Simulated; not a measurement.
```yaml
crystal:
  periodic: [false, false, false]
  atoms:
    - {symbol: C, position_ang: [-2.208707, -0.327416, 0.127694]}
    - {symbol: C, position_ang: [-1.184422, 0.250678, -0.503018]}
    - {symbol: B, position_ang: [0.307126, 0.092650, -0.079668]}
    - {symbol: C, position_ang: [0.747263, -0.769872, 1.152194]}
    - {symbol: C, position_ang: [1.392194, 0.834970, -0.937843]}
    - {symbol: H, position_ang: [-2.054968, -0.958347, 0.998292]}
    - {symbol: H, position_ang: [-3.239852, -0.200764, -0.191027]}
    - {symbol: H, position_ang: [-1.425445, 0.869073, -1.368989]}
    - {symbol: H, position_ang: [1.316823, -0.141342, 1.848115]}
    - {symbol: H, position_ang: [1.459231, -1.536156, 0.821201]}
    - {symbol: H, position_ang: [-0.046919, -1.264132, 1.713668]}
    - {symbol: H, position_ang: [2.422405, 0.699993, -0.602969]}
    - {symbol: H, position_ang: [1.325719, 0.510731, -1.984263]}
    - {symbol: H, position_ang: [1.176755, 1.910734, -0.964388]}
basis:
  gaussian: {orbitals: aug-cc-pVTZ}
total_charge: 1
magnetization: {spin_polarized: true, initial_magnetization: 2}
hamiltonian: {xc: {name: r2SCANh}, dispersion: d4}
accuracy: high
```

```sh
$ dft run in.yaml --threads 4 --pin off --events-out ev --progress --plain --max-ram 10444MiB
```

Task: How does the program answer? (An estimate is asked.)

Result: Computed: The input was rejected before any iteration.
```
Error: a molecule whose nuclei and cores have a total charge of 38 cannot have a net charge of 1 together with 2 unpaired electrons
```
